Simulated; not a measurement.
Input file:

```yaml
crystal:
  periodic: [false, false, false]
  atoms:
    - { symbol: Sn, position_ang: [0.0, 0.0, 0.0] }
    - { symbol: Cl, position_ang: [0.0, 0.0, 2.76] }
    - { symbol: H, position_ang: [1.6408, 0.0, -0.5794] }
    - { symbol: O, position_ang: [-0.9232, 1.5994, -0.6527] }
    - { symbol: H, position_ang: [-1.881, 1.3686, -0.8751] }
    - { symbol: H, position_ang: [-0.8195, -1.4198, -0.5794] }
    - { symbol: F, position_ang: [0.8135, 1.8918, 0.6842] }
    - { symbol: H, position_ang: [0.5987, 1.3923, 1.8676] }
basis:
  gaussian: { orbitals: def2-SVP }
hamiltonian:
  xc: r2scan
  dispersion: d4
relax:
  f_tol: 0.15
  max_steps: 25
  restrain:
    - { distance: [0, 6], at: 3.07, k: 30.0 }
    - { distance: [7, 1], at: 2.57, k: 30.0 }
    - { distance: [0, 1], at: 2.41, k: 30.0 }
    - { distance: [7, 6], at: 0.92, k: 30.0 }
output:
  orbitals: {}
```

Launched with:

```bash
$ dft run input.yaml --threads 2 --pin off --max-ram 3072MiB --backend cpu --events-out ev --progress --plain --runs-dir out
```

Hardware: 2 threads of Arm Neoverse V1, with other jobs on the host.

**Question.** Roughly how long does this run take, and how much memory?

**Answer.** 32 s, with a peak of 0.17 GiB, for 8 ionic steps.
